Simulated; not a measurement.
Reactions of CH₄OSn (`O=[CH][SnH3]`).

Isolated molecules relaxed with PBE0-D4/def2-TZVP; ΔE leaves out vibrations. CCSD(T)/CBS adds triple-zeta CCSD(T) − MP2 to the extrapolated MP2 energy (def2 sets, frozen cores). This one scheme is used for every species. Elements past krypton have def2 core potentials. For Sn outer-core shells are correlated without core-valence functions, which leaves a few kJ/mol of doubt a bond. Each species was taken in one conformer, which may not be the lowest.

Question: Order these by ΔE at CCSD(T)/CBS, lowest first. (Estimate.)
A. `O=[CH][SnH3]` + `N[SiH3]` → `[SiH3][NH][SnH3]` + `C=O`
B. `O=[CH][SnH3]` + `O=CC[SiH2]O` → `O[SiH2][CH2][SnH3]` + `O=CC=O`
C. `O=[CH][SnH3]` + `C=C=C(F)BC` → `C=C=[C](F)[SnH3]` + `CBC=O`

Answer: A (-0.38 eV), B (-0.22 eV), C (+0.30 eV).

Largest T1 diagnostic: 0.016, for `O=CC=O`.

Wall times of runs on species here: PBE0-D4/def2-TZVP vibrational analysis (6 runs), 4 s to 5.1 min each. They ran on 2 to 4 threads of various AMD EPYC, Arm Neoverse and Intel Xeon processors (where recorded). Some shared hosts; development build.
